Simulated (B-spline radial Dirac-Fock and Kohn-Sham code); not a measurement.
# Electron momentum distribution of Fm¹⁹⁺: Compton profiles

System: the Fm¹⁹⁺ ion, 1s2 2s2 2p6 3s2 3p6 3d10 4s2 4p6 4d10 4f14 5s2 5p6 5d10 5f1 6s2.

The run's input, task.json:

```json
{"items": [{
  "Z": 100,
  "q": 19,
  "cfg": [[1, 0, 2], [2, 0, 2], [2, 1, 6], [3, 0, 2], [3, 1, 6], [3, 2, 10], [4, 0, 2], [4, 1, 6], [4, 2, 10], [4, 3, 14], [5, 0, 2], [5, 1, 6], [5, 2, 10], [5, 3, 1], [6, 0, 2]],
  "A": 257,
  "rrms": 5.8852,
  "do": ["scatter"],
  "s": [0.0, 0.08, 0.09, 0.11, 0.14, 0.17, 0.2, 0.25, 0.3, 0.37, 0.45, 0.55, 0.67, 0.81, 0.99, 1.21, 1.47, 1.8, 2.19, 2.67, 3.26, 3.97, 4.84],
  "pz": [0, 0.1, 0.2, 0.3, 0.4, 0.5, 0.6, 0.8, 1.0, 1.2, 1.4, 1.6, 1.8, 2.0, 2.5, 3.0, 4.0, 5.0, 7.0, 10.0, 15.0, 20.0, 30.0, 40.0, 60.0, 100.0],
  "hv_scatter": [1000, 8047.8, 17479.3, 20000, 50000, 100000, 200000, 1000000]
}]}
```

Run with: `python xray_run.py task.json out`

The computed values come from a radial atomic solver: the impulse approximation on Dirac-Fock orbitals of the configuration average with a finite nucleus. pz is in atomic units of momentum; subshell profiles are per electron, for a selection of subshells; open shells are spread over both j values by their weights.

```tsv
pz	J total	J 4d3/2	J 4d5/2	J 5d5/2	J 6s1/2
0	5.412	0.0512	0.0529	0.113	0.327
0.2	5.392	0.0512	0.0529	0.113	0.318
0.3	5.366	0.0512	0.0529	0.113	0.308
0.4	5.331	0.0512	0.0529	0.113	0.294
0.5	5.289	0.0512	0.0529	0.113	0.277
0.6	5.240	0.0512	0.0529	0.113	0.257
0.8	5.127	0.0512	0.0529	0.113	0.214
1	5.003	0.0512	0.0529	0.113	0.171
1.2	4.877	0.0512	0.0529	0.113	0.131
1.4	4.755	0.0512	0.0529	0.112	0.0987
1.6	4.640	0.0512	0.0529	0.111	0.0754
1.8	4.529	0.0512	0.0529	0.110	0.0606
2	4.419	0.0512	0.0528	0.108	0.0527
2.5	4.125	0.0511	0.0527	0.0999	0.0488
3	3.776	0.0509	0.0525	0.0867	0.0461
4	3.020	0.0497	0.0511	0.0526	0.0237
5	2.441	0.0470	0.0479	0.0246	0.00949
7	1.825	0.0365	0.0362	0.00690	0.00716
10	1.206	0.0171	0.0159	0.00559	0.00160
15	0.6091	0.00317	0.00296	0.00107	0.000876
20	0.3530	0.00217	0.00229	0.000495	0.000238
30	0.1463	0.00132	0.00124	0.000311	9.48e-05
40	0.07173	0.000452	0.000383	9.99e-05	4.40e-05
60	0.02395	4.76e-05	3.42e-05	8.98e-06	4.03e-06
100	0.005966	1.39e-06	< 1e-6	< 1e-6	2.48e-06
```

J(0) = 5.412. The 5d5/2 subshell gives the largest part, 13 %.

Mean momentum ⟨p⟩ by subshell (a.u.): 1s1/2 132, 2s1/2 46.8, 2p1/2 60.3, 2p3/2 45.6, 3s1/2 22.8, 3p1/2 27.1, 3p3/2 22.7, 3d3/2 27.3, 3d5/2 26.0, 4s1/2 12.3, 4p1/2 13.9, 4p3/2 12.1, 4d3/2 13.7, 4d5/2 13.2, 4f5/2 14.6, 4f7/2 14.3, 5s1/2 6.55, 5p1/2 7.08, 5p3/2 6.32, 5d3/2 6.72, 5d5/2 6.50, 5f5/2 6.47, 5f7/2 6.39, 6s1/2 3.89.
